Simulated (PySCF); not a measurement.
**Finite-field polarisability of N²⁺ (nitrogen, charge +2)**

[He] 2s2 2p1, 2P determinant. Computed with PySCF 2.14 in aug-cc-pVDZ-DK, with scalar relativity by spin-free X2C-1e. Frozen: 1s2. Energy changes in a uniform field (μhartree):

| axis | F (au) | HF | MP2 | CCSD | CCSD(T) |
| --- | --- | --- | --- | --- | --- |
| x | 0.0084 | -100.002 | -92.074 | -88.026 | -88.083 |
| x | 0.0168 | -399.983 | -368.350 | -352.129 | -352.356 |
| y | 0.009 | -100.868 | -95.382 | -90.745 | -90.759 |
| y | 0.018 | -403.432 | -381.518 | -362.978 | -363.036 |

By symmetry the remaining axis equals x.

**Question.** Derive α along x at CCSD(T) from the two fields.

**Answer.** With ΔE = −αF²/2 − γF⁴/24, α = −(16 ΔE(F) − ΔE(2F))/(6F²) = 2.497 bohr³.

**Question.** And the mean polarisability at each level?

**Answer.** The components xx, yy, zz at CCSD(T) are 2.497, 2.241, 2.497, the third axis being equal by symmetry to one of the two computed. Means: HF 2.720, MP2 2.525, CCSD 2.410, CCSD(T) 2.411 bohr³.

A double-zeta set is small for polarisabilities.
